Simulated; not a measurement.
Q: Charge is removed step by step from the 4d down level of Og, starting from [Kr] 4d(up 5, down 5) 4f14 5s2 5p6 5d10 5f14 6s2 6p6 6d10 7s2 7p6. Code: a radial shooting solver on a logarithmic mesh with Libxc functionals. Model: scalar-relativistic Kohn-Sham, PBE, spin-polarised, spherical densities, finite nucleus; Fermi nuclear charge, rms radius 6.14 fm (estimated from 0.836 A^(1/3) + 0.57 fm). At the starting occupation the eigenvalue is -1906.6 eV. Estimate the energy to remove one whole electron from this level, the eigenvalue at the end, and how far E(n) bends from a straight line.

A: Delta-SCF 1926.3 eV; final eigenvalue -1957.0 eV; the deviation from the straight line is -6.285 eV at 0.5 electron removed, the largest on the grid computed. Slater's transition state (half an electron removed) gives 1931.6 eV. Integrating minus the eigenvalue over the occupation (Janak's theorem) gives 1931.6 eV. In this scalar-relativistic scheme the density is built from large components alone, so the theorem holds only approximately. The mean slope of the eigenvalue, de/dn, is 50.4 eV per electron.

Cost: 9 timed runs behind this needed 0.45 to 0.49 s of wall time each (median 0.46 s), on one thread (processor not recorded).
